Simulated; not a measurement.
Reaction (formal hydrolysis of the Sb–Si bond): `SC[SiH2][SbH2]` + H₂O → `[OH][SbH2]` + `[SiH3]CS`

Computed with an electronic-structure code on PBE0-D4/def2-TZVP structures; ΔE is electronic, products minus reactants. CCSD(T)/CBS is the MP2 limit (def2-TZVPP, def2-QZVPP) plus CCSD(T) − MP2 in def2-TZVPP, frozen cores. This one scheme is used for every species. def2 core potentials past Kr. For Sb outer-core shells are correlated without core-valence functions, which leaves a few kJ/mol of doubt a bond. Each species was taken in one conformer, which may not be the lowest.

`SC[SiH2][SbH2]`:

Cartesian coordinates in Å:
```
S -1.416 2.268 -0.082
C -0.017 1.117 -0.151
Si -0.518 -0.612 0.392
Sb 1.399 -2.329 0.243
H -2.268 1.540 -0.822
H 0.443 1.118 -1.141
H 0.722 1.512 0.550
H -1.013 -0.568 1.793
H -1.627 -1.082 -0.484
H 1.830 -1.737 -1.303
H 2.463 -1.228 1.005
```

H₂O:

Cartesian coordinates in Å:
```
O 0.225 0.270 0.167
H -0.152 0.288 -0.715
H -0.073 -0.558 0.548
```

`[OH][SbH2]`:

```xyz
5

O    -0.470   -0.498    0.996
Sb    0.491    0.631   -0.307
H    -0.323   -0.163    1.883
H     1.134   -0.696   -1.179
H    -0.831    0.726   -1.393
```

`[SiH3]CS`:

Z-matrix (Å, degrees):
```
Si
C 1 1.878
H 1 1.489 2 110.7
H 1 1.484 2 109.8 3 121.0
H 1 1.488 2 108.8 3 -119.4
S 2 1.813 1 111.4 3 177.0
H 2 1.092 1 112.3 3 52.0
H 2 1.093 1 109.3 3 -67.0
H 6 1.343 2 97.3 1 -50.2
```

| species | CCSD(T)/CBS(def2) energy (Eh) |
| --- | --- |
| `SC[SiH2][SbH2]` | -969.12659 |
| H₂O | -76.37941 |
| `[OH][SbH2]` | -316.98030 |
| `[SiH3]CS` | -728.50660 |

Task: Work out ΔE.

Result: ΔE = (-316.98030) + (-728.50660) − (-969.12659) − (-76.37941) = 0.01910 Eh = +0.52 eV.

Largest T1 diagnostic among the species: 0.014.

In def2-TZVPP, CCSD(T) changes the Hartree–Fock value by +0.20 eV (the triples alone add +0.02 eV) and MP2 changes it by +0.26 eV. The D4 term adds +0.10 eV with B3LYP and +0.06 eV with PBE0; it sums over pairs of atoms, weighted by their polarisabilities, and B3LYP, whose exchange is more repulsive, gets the larger term.

B3LYP here is the variant with VWN-RPA as its local correlation; programs differ in this.

Wall times of runs on species here (3 to 11 atoms): CCSD(T)/def2-QZVPP single point, 1.4 s on 2 threads; PBE0-D4/def2-TZVPP single point (4 runs), 0.2 to 4.1 s each on 2 to 4 threads; PBE0-D4/def2-TZVP relaxation (4 runs), 0.8 to 36 s each on 2 to 4 threads; MP2/def2-QZVPP single point (3 runs), 4.6 to 27 s each on 2 to 4 threads; PBE0-D4/def2-TZVP vibrational analysis (3 runs), 0.8 to 99 s each on 2 threads; CCSD(T)/def2-TZVPP single point (4 runs), 0.3 s to 4.2 min each on 2 to 4 threads. The processor was Arm Neoverse V1 (where recorded). Some hosts were shared, and the program was a development build.
